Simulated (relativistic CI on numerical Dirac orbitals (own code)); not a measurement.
**Forbidden lines of Sg87+**

Computed by Dirac-Coulomb-Breit CI, separate exchange-only KLI orbitals for each configuration, model QED (radiative potential, 1s self-energy scaled to tabulated hydrogen-like ionisation energies), unscaled Slater integrals (own radial code, finite nucleus).

Configurations in the expansion (outside the closed core [Ne]): 3s2.3p6.3d, 3s2.3p5.3d2, 3s.3p6.3d2, 3s2.3p6.4s, 3s2.3p6.4p, 3s2.3p6.4d, 3s2.3p5.3d.4s, 3s2.3p6.4f, 3s2.3p5.3d.4p, 3s2.3p5.3d.4d, 3s2.3p5.3d.4f, 3s.3p6.3d.4s, 3s2.3p6.5s, 3s2.3p6.5p, 3s2.3p6.5d, 3s.3p6.3d.4p, 3s2.3p6.5f, 3s2.3p6.5g, 3p6.3d2.4p, 3s.3p6.3d.4d, 3s.3p6.4s2, 3p6.3d3, 3p5.3d4, 3p5.3d3.4s, 3p6.3d2.4s, 3p5.3d2.4s2. Double excitations out of closed p, d and f shells are left out; levels of such configurations are missing from the list, as are those of other unlisted configurations, and high levels can miss mixing partners. These lack a partner that the ground configuration has and come out too high: 3s2.3p5.3d.4p, 3s2.3p5.3d.4d, 3s2.3p5.3d.4f.

```tsv
λ vac (Å)	Lower	Upper	Type	A (s⁻¹)	gf	Branching (%)
2.6301	3s2.3p6.3d 2D_3/2 [1]	3s2.3p6.4s 2S_1/2 [64]	E2	2.82e+11	5.85e-04	38.7
2.6310	3s2.3p5.3d2 4D°_3/2 [3]	3s2.3p5.3d.4s 2F°_7/2 [68]	E2	2.75e+10	2.28e-04	4.4
2.6371	3s2.3p5.3d2 4F°_5/2 [5]	3s2.3p5.3d.4s 2F°_7/2 [68]	E2	6.92e+10	5.78e-04	11.0
2.6376	3s2.3p5.3d2 2G°_7/2 [6]	3s2.3p5.3d.4s 2F°_7/2 [68]	E2	1.24e+11	1.04e-03	19.8
2.6615	3s2.3p5.3d2 2P°_3/2 [7]	3s2.3p5.3d.4s 2F°_7/2 [68]	E2	4.28e+10	3.64e-04	6.8
2.8759	3s2.3p5.3d2 4G°_9/2 [9]	3s2.3p5.3d.4s 2F°_7/2 [68]	E2	6.03e+10	5.98e-04	9.6
2.8790	3s2.3p6.3d 2D_5/2 [2]	3s2.3p6.4s 2S_1/2 [64]	E2	3.76e+11	9.33e-04	51.6
2.8819	3s2.3p5.3d2 4G°_11/2 [23]	3s2.3p5.3d.4s 4F°_9/2 [80]	E2	1.63e+11	2.03e-03	30.3
2.8865	3s2.3p5.3d2 2H°_11/2 [12]	3s2.3p5.3d.4s 2F°_7/2 [68]	E2	1.79e+11	1.79e-03	28.6
2.8892	3s2.3p5.3d2 2G°_7/2 [14]	3s2.3p5.3d.4s 2F°_7/2 [68]	E2	4.60e+10	4.60e-04	7.3
2.9062	3s2.3p5.3d2 2G°_9/2 [18]	3s2.3p5.3d.4s 2F°_7/2 [68]	E2	4.26e+10	4.31e-04	6.8
5.7812	3s2.3p5.3d2 4G°_11/2 [23]	3s2.3p5.3d2 2G°_9/2 [50]	M1	4.70e+10	2.36e-03	51.2
5.8102	3s2.3p5.3d2 2F°_7/2 [26]	3s2.3p5.3d2 2F°_5/2 [53]	M1	4.56e+10	1.39e-03	47.8
5.8136	3s2.3p5.3d2 2H°_11/2 [12]	3s2.3p5.3d2 2H°_9/2 [41]	M1	4.66e+10	2.36e-03	51.7
5.8280	3s2.3p5.3d2 4G°_9/2 [9]	3s2.3p5.3d2 4G°_7/2 [35]	M1	3.93e+10	1.60e-03	11.1
5.8288	3s2.3p5.3d2 4F°_9/2 [25]	3s2.3p5.3d2 2G°_9/2 [50]	M1	2.30e+10	1.17e-03	25.0
5.8480	3s2.3p5.3d2 4F°_7/2 [10]	3s2.3p5.3d2 4G°_7/2 [35]	M1	1.20e+10	4.93e-04	3.4
5.8941	3s2.3p5.3d2 2G°_9/2 [18]	3s2.3p5.3d2 2H°_9/2 [41]	M1	2.22e+10	1.16e-03	24.6
5.9054	3s2.3p5.3d2 4D°_5/2 [17]	3s2.3p5.3d2 4D°_3/2 [38]	M1	3.31e+10	6.91e-04	2.8
5.9751	3s2.3p5.3d2 2F°_7/2 [28]	3s2.3p5.3d2 4D°_7/2 [48]	M1	2.48e+10	1.06e-03	15.7
```

Terms are leading LS components. Brackets give the number of a level in order of energy, since labels repeat. The list gives strong lines, with weight on those to low levels, among the lowest 400 of 960 levels, so that lines to higher ones, which can be the strongest, are missing. Levels whose partners in the same complex of configurations lie outside the list can be far off, and so can their lines. Rates are taken at the computed energies, electric ones in the length gauge.

At this charge energies of transitions that change n are usually good to better than 1 %, and those within a shell (Δn = 0) to a few per cent.

LS names give the leading component of a level, which can be under half, so a name can repeat, a term be missing and a line seem to break the LS rules.

Timing: the calculation behind this took 1.9 s (wall time) on one thread of Intel Xeon Platinum 8488C (Sapphire Rapids). The host was shared with other jobs.
